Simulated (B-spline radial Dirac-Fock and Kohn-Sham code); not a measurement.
# Scattering functions of Es⁺

System: einsteinium as Es⁺, configuration 1s2 2s2 2p6 3s2 3p6 3d10 4s2 4p6 4d10 4f14 5s2 5p6 5d10 5f11 6s2 6p6 7s1.

Level of theory: Dirac-Fock orbitals of the configuration average with a finite nucleus; an atomic code on a B-spline grid. f₀ is the Fourier transform of the spherical electron density, S the Waller-Hartree incoherent function, and s = sin θ/λ. The electron scattering factor follows from the Mott-Bethe formula f_e = 0.023934 Å⁻¹·(Z − f₀)/s².

```tsv
s (Å⁻¹)	f₀	S	f_e (Å)
0	98.000	0.000	–
0.05	96.779	1.498	21.267
0.1	93.602	4.690	12.920
0.15	89.343	8.153	10.273
0.2	84.606	11.421	8.613
0.25	79.754	14.371	7.370
0.3	75.044	17.105	6.371
0.35	70.640	19.720	5.541
0.4	66.618	22.221	4.844
0.45	62.983	24.588	4.257
0.5	59.707	26.823	3.762
0.6	54.051	30.975	2.988
0.7	49.327	34.800	2.426
0.8	45.308	38.328	2.008
0.9	41.842	41.587	1.689
1	38.814	44.618	1.440
1.1	36.131	47.436	1.244
1.2	33.713	50.023	1.085
1.4	29.455	54.458	0.849
1.6	25.780	58.023	0.685
1.8	22.629	61.014	0.564
2	20.016	63.673	0.473
2.5	15.655	69.503	0.319
3	13.301	74.390	0.228
3.5	11.626	78.256	0.171
4	10.073	81.196	0.133
5	7.409	85.290	0.088
6	5.775	88.101	0.062
```

f₀ starts at the number of electrons, 98, and has fallen to half at s ≈ 0.71 Å⁻¹. The sum of ⟨r²⟩ over the electrons is 69.08 bohr². For an ion f_e diverges as s goes to zero, because of the net charge.

Values without a named source are computed, but for edge energies of neutral atoms, which are taken from tables.
